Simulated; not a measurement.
The numbers below are computed, except where a source is named.
The polonium ion Po9+, configuration [Xe] 4f14 5d7. Level of theory: scalar-relativistic Kohn-Sham, LDA (Slater exchange, VWN5 correlation), spin-polarised, spherical densities, finite nucleus; open shells are filled with parallel spins first (spin-orbit coupling, left out, can overturn this in heavy ions); Fermi nuclear charge, rms radius 5.5628 fm (a radial shooting solver on a logarithmic mesh with Libxc functionals).

Unscreened Slater integrals over Kohn-Sham orbitals (cm^-1). They are taken over the spin-up orbitals.

\begin{tabular}{lr}
integral & value \\ \hline
F0(5d,5d) & 185040 \\
F2(5d,5d) & 99056 \\
F4(5d,5d) & 67460 \\
F0(5d,5p) & 199750 \\
F2(5d,5p) & 104520 \\
G1(5d,5p) & 129390 \\
G3(5d,5p) & 81599 \\
F0(5d,5s) & 207800 \\
G2(5d,5s) & 90184 \\
F0(5p,5p) & 219950 \\
F2(5p,5p) & 119230 \\
F0(5p,5s) & 231790 \\
G1(5p,5s) & 155320 \\
F0(5s,5s) & 246620 \\
\end{tabular}

Derived for the open shells (J is the average intra-shell exchange parameter used in DFT+U). 5d: Racah B = F2/49 - 5 F4/441 = 1257 cm^-1, C = 35 F4/441 = 5354 cm^-1, C/B = 4.26, F4/F2 = 0.681, J = (F2 + F4)/14 = 11890 cm^-1.

Cost: the run behind this needed 0.24 s (wall time) on one thread (processor not recorded).
